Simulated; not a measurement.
Reactions of CH$_{4}$Cl$_{2}$OSn (`[CH3][Sn]([OH])([Cl])[Cl]`).

Program: an electronic-structure code. Geometries: PBE0-D4/def2-TZVP. ΔE: electronic, gas phase. CCSD(T)/CBS is the MP2 limit (def2-TZVPP, def2-QZVPP) plus CCSD(T) − MP2 in def2-TZVPP, frozen cores. This one scheme is used for every species. DFT in def2-TZVPP. def2 core potentials past Kr. For Sn outer-core shells are correlated without core-valence functions, which leaves a few kJ/mol of doubt a bond. Each species was taken in one conformer, which may not be the lowest.

| reaction | B2PLYP (eV) | ωB97M-V (eV) | PBE-D4 (eV) | ωB97X-V (eV) |
| --- | --- | --- | --- | --- |
| `[CH3][Sn]([OH])([Cl])[Cl]` + `c1ccoc1` → `Cc1ccco1` + `[OH][SnH]([Cl])[Cl]` | 0.28 | 0.25 | 0.25 | 0.23 |
| `[CH3][Sn]([OH])([Cl])[Cl]` + `CB1CS1` → `[CH3][Sn]([CH3])([Cl])[Cl]` + `OB1CS1` | -0.66 | -0.68 | -0.64 | -0.65 |
| `[CH3][Sn]([OH])([Cl])[Cl]` + `CCOBF` → `CC[O][Sn]([CH3])([Cl])[Cl]` + `OBF` | 0.05 | 0.01 | 0.00 | 0.02 |
| `[CH3][Sn]([OH])([Cl])[Cl]` + `CB(N)S` → `CSB(C)N` + `[OH][SnH]([Cl])[Cl]` | 0.63 | 0.59 | 0.57 | 0.57 |

Task: Give the CCSD(T)/CBS values in the same order. (An estimate is asked.)

Result: The calculation gave: 0.32, -0.66, -0.02, 0.65 eV.

Largest T1 diagnostic: 0.014, for `CB1CS1`.

Wall-clock times of runs on species here: PBE0-D4/def2-TZVP vibrational analysis (10 runs), 33 s to 4.6 min each. They ran on 2 to 4 threads of various AMD EPYC and Arm Neoverse processors (where recorded), plus one NVIDIA H100 GPU for 3 of the runs. Some shared hosts and GPUs; development build.
